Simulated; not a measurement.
# Abstraction of H: Si(CH3)F3 + AlF2 → Si(CH2)F3 + AlHF2

Species: Si(CH3)F3 (methyltrifluorosilane), singlet; AlF2 `[F][Al][F]`, doublet; Si(CH2)F3, doublet; AlHF2 `[F][AlH][F]`, singlet. A radical takes H: the energy is the difference in strength between the C–H bond broken and the Al–H bond made.

Shapes, held fixed at every level: PBE0-D4/def2-TZVP. Programs: an electronic-structure code. Electronic energies: no zero-point or thermal term.

| level | kind | ΔE (kJ/mol) | less CCSD(T)/CBS estimate |
| --- | --- | --- | --- |
| HF/def2-SVP | Hartree–Fock | +50.3 | -33.9 |
| PBE-D4/def2-TZVPP | GGA | +103.1 | +18.9 |
| B3LYP-D4/def2-TZVPP | global hybrid | +85.3 | +1.1 |
| PBE0-D4/def2-TZVPP | global hybrid | +95.2 | +11.0 |
| wB97X-V/def2-TZVPP | range-separated hybrid | +82.7 | -1.5 |
| CCSD/def2-SVP | coupled cluster or CI | +73.6 | -10.6 |
| CCSD(T)/CBS estimate | coupled cluster or CI | +84.2 | 0.0 |

The highest level, CCSD(T)/CBS estimate, gives ΔE = +84.2 kJ/mol; the levels span +50.3 to +103.1. The column of differences is taken from that level and isn't an error. No measured value is set beside it here. Open shells run unrestricted. The CBS estimate extrapolates MP2 from def2-TZVPP and def2-QZVPP and adds CCSD(T) − MP2 in the triple-zeta set, cores frozen.

Timing: 23 of the runs behind this (inputs of 3 to 8 atoms) needed 0.65 to 71 s of wall time each (median 2.6 s), on 2 to 4 threads of Arm Neoverse V1 (where recorded). Some hosts were shared, so the times are rough. The program was a development build.
